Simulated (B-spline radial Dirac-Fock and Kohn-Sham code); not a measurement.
# Magnetic form factor of the 4d shell of Mt⁶⁹⁺

System: meitnerium as Mt⁶⁹⁺, [Kr] 4d4 (predicted ground configuration).

The computed values come from a B-spline atomic structure program: Dirac-Fock densities. ⟨j_K⟩ is the integral of the 4d radial density with the spherical Bessel function j_K(4πsr), s = sin θ/λ.

```tsv
s (Å⁻¹)	⟨j0⟩	⟨j2⟩	⟨j4⟩
0	1.0000	0.0000	0.0000
0.05	0.9988	0.0005	0.0000
0.1	0.9950	0.0020	0.0000
0.15	0.9888	0.0045	0.0000
0.2	0.9802	0.0079	0.0000
0.25	0.9693	0.0122	0.0001
0.3	0.9560	0.0175	0.0001
0.35	0.9405	0.0235	0.0002
0.4	0.9230	0.0304	0.0003
0.45	0.9034	0.0379	0.0005
0.5	0.8819	0.0461	0.0008
0.6	0.8340	0.0642	0.0016
0.7	0.7802	0.0839	0.0029
0.8	0.7219	0.1046	0.0048
0.9	0.6603	0.1255	0.0074
1	0.5969	0.1461	0.0107
1.1	0.5328	0.1656	0.0149
1.2	0.4694	0.1835	0.0199
1.4	0.3486	0.2124	0.0323
1.6	0.2420	0.2301	0.0475
```

Radial moments of the shell: ⟨r²⟩ = 0.06764, ⟨r⁴⟩ = 0.006671, ⟨r⁶⟩ = 0.0008554 in powers of bohr.
